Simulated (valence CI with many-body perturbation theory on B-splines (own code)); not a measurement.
**Which ion has this spectrum?**

A relativistic CI+MBPT calculation for an atom or ion with 13 electrons gives these levels (Ry):

```csv
J,Parity,E,g
1/2,odd,0.00,0.64
1/2,even,16.50,2.04
3/2,odd,62.04,1.31
3/2,even,75.63,1.60
5/2,even,77.35,1.32
3/2,even,79.02,0.97
1/2,even,80.14,1.29
3/2,even,83.76,0.83
3/2,odd,94.62,0.73
3/2,odd,96.00,1.04
5/2,even,96.11,1.18
5/2,odd,96.61,1.00
1/2,odd,99.15,0.41
3/2,odd,100.10,1.26
```

The energies are calculated, and their last digits are not significant.

Which is it?
A. Ac76+
B. At72+
C. Pa78+
D. Ra75+

D. Ra75+, ground level (3s^2 3p1/2) J=1/2.

The run behind this needed 1.7 min of wall time on one thread of Arm Neoverse N1. The host was shared with other jobs, which can slow a run.
